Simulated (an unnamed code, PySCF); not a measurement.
The pair A = H2O (SMILES O) (first 3 atoms), B = C3H6O (SMILES CC(C)=O); geometry from B3LYP-D3(BJ)/def2-TZVP.
(charge 0, multiplicity 1):
| atom | x (Å) | y (Å) | z (Å) |
|---|---|---|---|
| O | -0.7171 | 0.5854 | 0.4508 |
| H | -0.6253 | -0.0665 | 1.1680 |
| H | -0.5881 | 0.0952 | -0.3662 |
| C | 0.3189 | 1.2705 | 3.5420 |
| C | 0.1580 | -0.2188 | 3.7104 |
| C | 0.5155 | -0.7958 | 5.0572 |
| O | -0.2458 | -0.9318 | 2.8131 |
| H | 1.2638 | 1.6076 | 3.9726 |
| H | 0.2512 | 1.5538 | 2.4942 |
| H | -0.4791 | 1.7714 | 4.0985 |
| H | 0.2118 | -1.8382 | 5.1153 |
| H | 1.5970 | -0.7241 | 5.2029 |
| H | 0.0495 | -0.2195 | 5.8594 |

Frozen-core correlation.

The values were computed with the unnamed code; PySCF for the dispersion terms. Each number belongs to the level named beside it.

The monomers are drawn apart, rigid, along the line of their centres of mass. Counterpoise-corrected interaction energies (kcal/mol):

| level | R = 4.283 Å | R = 5.042 Å |
|---|---|---|
| PBE/def2-TZVPPD | -3.7965 | -1.8341 |
| PBE-D3(BJ)/def2-TZVPPD | -4.3094 | -2.0704 |
| wB97M-V/def2-TZVPPD | -4.0846 | -1.9858 |
| CCSD(T)/aug-cc-pVDZ | -3.9009 | -1.9062 |

Task: R is the distance of the centres of mass. Find the local exponent m of E ∝ R⁻ᵐ between the two points.

Result: 
m = ln(E₁/E₂)/ln(R₂/R₁): PBE/def2-TZVPPD 4.5; PBE-D3(BJ)/def2-TZVPPD 4.5; wB97M-V/def2-TZVPPD 4.4; CCSD(T)/aug-cc-pVDZ 4.4. For scale, two fixed dipoles give m = 3, dipole and quadrupole 4, quadrupoles 5, and dispersion or dipole-induced dipole 6 at long range; at these distances several terms mix, and what is left of overlap and damping shifts m, so it need not match one of them.
